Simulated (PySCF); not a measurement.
Order these species by their calculated properties.

Each SMILES stands for a single optimised conformer of the isolated species, non-relativistic unless stated. Electronic properties by PySCF.

The conformers computed, where there is a choice (atom-mapped SMILES and torsion angles):
- `[CH2:1]=[CH:2][c:3]1[cH:4][pH:5][c:6]([CH3:7])[cH:8]1`: C1–C2–C3–C4 -178°
- `[CH2:1]=[CH:2][O:3][SiH2:4][NH2:5]`: C1–C2–O3–Si4 2°, C2–O3–Si4–N5 -58°, H–N5–Si4–O3 -178°, H–N5–Si4–O3 -40°
- `[N:1]#[C:2][CH2:3][PH:4][CH2:5][C:6]([F:7])([F:8])[F:9]`: C2–C3–P4–C5 -53°, C3–P4–C5–C6 171°, P4–C5–C6–F7 -59°
- `[F:1][C:2]([F:3])([F:4])[c:5]1[cH:6][cH:7][s+:8][cH:9][cH:10]1`: F1–C2–C5–C6 152°
- `[CH2:1]=[CH:2][c:3]1[n:4][n:5][c:6]([CH:7]=[O:8])[s:9]1`: C1–C2–C3–N4 0°, N5–C6–C7–O8 180°
- `[CH3:1]/[CH:2]=[N:3]\[SiH2:4][OH:5]`: C2–N3–Si4–O5 -137°, H–O5–Si4–N3 -37°
- `[CH2:1]=[CH:2][c:3]1[pH:4][cH:5][cH:6][c:7]1[CH3:8]`: C1–C2–C3–P4 2°
- `[CH2:1]=[CH:2][PH:3][CH3:4]`: C1–C2–P3–C4 121°
- `[H]/[N:1]=[CH:2]/[CH2:3][O:4][SiH3:5]`: N1–C2–C3–O4 161°, C2–C3–O4–Si5 -171°
- `[CH:1]#[C:2][c:3]1[s:4][n:5][n:6][c:7]1[O:8][CH3:9]`: N6–C7–O8–C9 0°
- `[CH3:1][Si@@H:2]([F:3])[N:4]=[C:5]=[O:6]`: C1–Si2–N4–C5 62°
- `[CH3:1][C@H:2]([F:3])[CH2:4][SiH2:5][C:6]#[N:7]`: C1–C2–C4–Si5 169°, C2–C4–Si5–C6 174°

Question: Rank by smallest rotational constant, lowest first (GFN2-xTB).
A. `FC(F)(F)C1=CC=[S+]C=C1`
B. `C/C=N\[SiH2]O`
C. `C=CO[SiH2]N`
D. `C=CC1=CPC(C)=C1`
E. `C=Cc1nnc(C=O)s1`
F. `N#CCPCC(F)(F)F`
G. `C=Cc1[pH]ccc1C`

Answer: A (0.619 GHz), F (0.671 GHz), E (0.728 GHz), D (0.894 GHz), G (1.022 GHz), B (1.874 GHz), C (2.251 GHz).

Q: By how much do the two ends of that ranking differ?

A: By 1.632 GHz, between `C=CO[SiH2]N` and `FC(F)(F)c1cc[s+]cc1`.

Question: Rank by dipole moment, highest first (CAM-B3LYP/def2-SVPD at GFN2-xTB geometries).
A. `[SiH3]c1nncn1[SiH3]`
B. `C[Si@@H](F)N=C=O`
C. `C=CO[SiH2]N`
D. `[H]/N=C/CO[SiH3]`
E. `N#CCPCC(F)(F)F`
F. `C=CPC`
G. `C#CC1=C(OC)N=NS1`
H. `C/C=N\[SiH2]O`

Answer: A (5.46 D), E (3.58 D), B (2.78 D), H (2.51 D), G (1.99 D), C (1.40 D), F (1.16 D), D (0.98 D).

Q: By how much do the two ends of that ranking differ?

A: By 4.48 D, between `[SiH3]c1nncn1[SiH3]` and `[H]/N=C/CO[SiH3]`.

Question: Rank by HOMO–LUMO gap, lowest first (CAM-B3LYP/def2-SVPD at GFN2-xTB geometries).
A. `c1([pH]cc(c1)C=C)C`
B. `C=CPC`
C. `N#CCPCC(F)(F)F`
D. `FC(F)(F)C1=CC=[S+]C=C1`
E. `C=CO[SiH2]N`
F. `C/C=N\[SiH2]O`

Answer: A (7.26 eV), D (7.96 eV), B (8.80 eV), F (8.90 eV), E (9.34 eV), C (9.96 eV).

Question: Rank by lowest triplet excitation (Tamm–Dancoff), highest first (TDA CAM-B3LYP/def2-SVPD at GFN2-xTB geometries).
A. `C=CO[SiH2]N`
B. `[pH]1c(c(cc1)C)C=C`
C. `C[C@H](F)C[SiH2]C#N`
D. `CPC=C`

Answer: C (6.01 eV), A (4.39 eV), D (4.09 eV), B (2.44 eV).

Question: Rank by lowest singlet excitation, lowest first (TDDFT CAM-B3LYP/def2-SVPD at GFN2-xTB geometries).
A. `C=CO[SiH2]N`
B. `C/C=N\[SiH2]O`
C. `C#Cc1snnc1OC`
D. `FC(F)(F)C1=CC=[S+]C=C1`
E. `C=Cc1c[pH]c(C)c1`
F. `C=CC1=C(C)C=CP1`
G. `N#Cc1ccccc1Cl`
H. `N#CCPCC(F)(F)F`

Answer: C (3.88 eV), F (4.11 eV), B (4.33 eV), E (4.51 eV), D (4.88 eV), G (5.06 eV), A (6.57 eV), H (6.67 eV).

Q: Give the two extremes of that set as wavelengths.

A: `C#Cc1snnc1OC`: 319 nm; `N#CCPCC(F)(F)F`: 186 nm.

Question: Rank by electronic spatial extent ⟨r²⟩ about the centre of nuclear charge, highest first (CAM-B3LYP/def2-SVPD at GFN2-xTB geometries).
A. `C=CC1=C(C)C=CP1`
B. `C=CO[SiH2]N`
C. `[SiH3]c1nncn1[SiH3]`
D. `c1(nnsc1C#C)OC`
E. `C(c1sc(C=C)nn1)=O`

Answer: E (1472 bohr²), D (1328 bohr²), A (1157 bohr²), C (1130 bohr²), B (587 bohr²).

Q: By how much do the two ends of that ranking differ?

A: By 885 bohr², between `C=Cc1nnc(C=O)s1` and `C=CO[SiH2]N`.

Time and hardware: 14 timed runs behind this (TDDFT CAM-B3LYP/def2-SVPD; inputs of 10 to 17 atoms) took 15 s to 2.2 min of wall time each (median 54 s), on one thread of various AMD EPYC and Arm Neoverse processors (where recorded). Some hosts were shared with other jobs.
